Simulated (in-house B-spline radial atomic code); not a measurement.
Ionisation energies along the 22-electron series, configuration [Ar] 3d4, as differences of self-consistent energies. Dirac energy differences include first-order Breit, QED and recoil terms. NIST's values go from ground level to ground level; the uncertainty of those that are theory runs from under 0.1 % in few-electron ions to several per cent in heavy many-electron ones. Computed with a B-spline radial code for spherical atoms: Dirac-Hartree-Fock, average of the configuration, finite nuclei.

For ions that NIST doesn't list, the configuration is carried over from the isoelectronic series.

```tsv
ion	configuration after	ionisation energy (eV)	IE/(q+1)² (eV)	Breit and QED recoil part (eV)	tabulated value (eV)	tabulated kind	computed minus tabulated (eV)
Sg84+	[Ar] 3d3	12092.5	1.6737	-12.861	12320	tabulated theory	-228
Bh85+	[Ar] 3d3	12371.9	1.6728	-13.321	12610	tabulated theory	-238
Hs86+	[Ar] 3d3	12654.7	1.6719	-13.791	12910	tabulated theory	-255
Mt87+	[Ar] 3d3	12940.9	1.6711	-14.274	13200	tabulated theory	-259
Ds88+	[Ar] 3d3	13230.4	1.6703	-14.767	13500	tabulated theory	-270
Rg89+	[Ar] 3d3	13523.2	1.6695	-15.271	-	-	-
Cn90+	[Ar] 3d3	13819.4	1.6688	-15.787	-	-	-
Fl92+	[Ar] 3d3	14422.1	1.6675	-16.849	-	-	-
Mc93+	[Ar] 3d3	14728.5	1.6669	-17.395	-	-	-
Lv94+	[Ar] 3d3	15038.3	1.6663	-17.952	-	-	-
Ts95+	[Ar] 3d3	15351.5	1.6657	-18.52	-	-	-
Og96+	[Ar] 3d3	15668.1	1.6652	-19.097	-	-	-
```

Where a p, d or f electron is removed, the computed value is a mean over both j, so it misses the tabulated one by a part of the spin-orbit splitting; averaging over terms and missing correlation add to the gap, relatively most at low charge.

Timing: 24 timed runs behind this needed 0.3 to 0.82 s of wall time each (median 0.53 s), on one thread (processor not recorded).
